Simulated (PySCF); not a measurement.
Shieldings and the share of exact exchange

Molecule: SMILES C=C1[SiH2]SBS1, C2H5BS2Si.

Numbering as in the mapped SMILES `[CH2:1]=[C:2]1[SiH2:3][S:4][BH:5][S:6]1` (H(Xn): hydrogen on atom n). Ha(C1) is cis to Si3; Hb(C1) is trans to Si3.

GIAO shieldings (ppm, equivalent atoms averaged) in PySCF 2.14 on the PBE0-D3(BJ)/def2-SVP geometry, basis pcSseg-1, gas phase, non-relativistic:

| functional | exact exchange (%) | σ(Si3) | σ(S6) | σ(S4) |
| --- | --- | --- | --- | --- |
| BLYP | 0 | 334.9 | 253.6 | 524.3 |
| BP86 | 0 | 342.8 | 267.4 | 536.4 |
| PBE | 0 | 343.9 | 267.3 | 536.2 |
| PBE0 | 25 | 361.1 | 309.8 | 574.9 |
| mPW1PW91 | 25 | 359.4 | 308.0 | 573.6 |
| BHandHLYP | 50 | 370.5 | 336.8 | 598.8 |
| HF | 100 | 409.4 | 421.1 | 667.6 |

Task: Fit each shielding as a line in the percentage of exact exchange.

Result: σ(Si3) = 341.0 + 0.67 x (rms 3.4 ppm); σ(S6) = 264.5 + 1.56 x (rms 5.7 ppm); σ(S4) = 534.8 + 1.34 x (rms 5.3 ppm). The functionals also differ in their semilocal parts, which the line can't hold; Hartree–Fock has no correlation at all.

Task: What does the line predict for B3LYP (20 %), and what does the run give?

Result: σ(Si3): 354.4 predicted, 348.9 computed; σ(S6): 295.7 predicted, 287.4 computed; σ(S4): 561.6 predicted, 555.5 computed ppm.

Run times: 8 timed runs behind this (inputs of 11 atoms) needed 8.2 to 21 s of wall time each (median 14 s), on one thread of Arm Neoverse V1. Of these: HF/pcSseg-1 NMR shielding, 8.2 s; mPW1PW91/pcSseg-1 NMR shielding, 12 s; BP86/pcSseg-1 NMR shielding, 19 s; PBE/pcSseg-1 NMR shielding, 21 s. This isn't a like-for-like benchmark. The hosts were shared with other jobs.
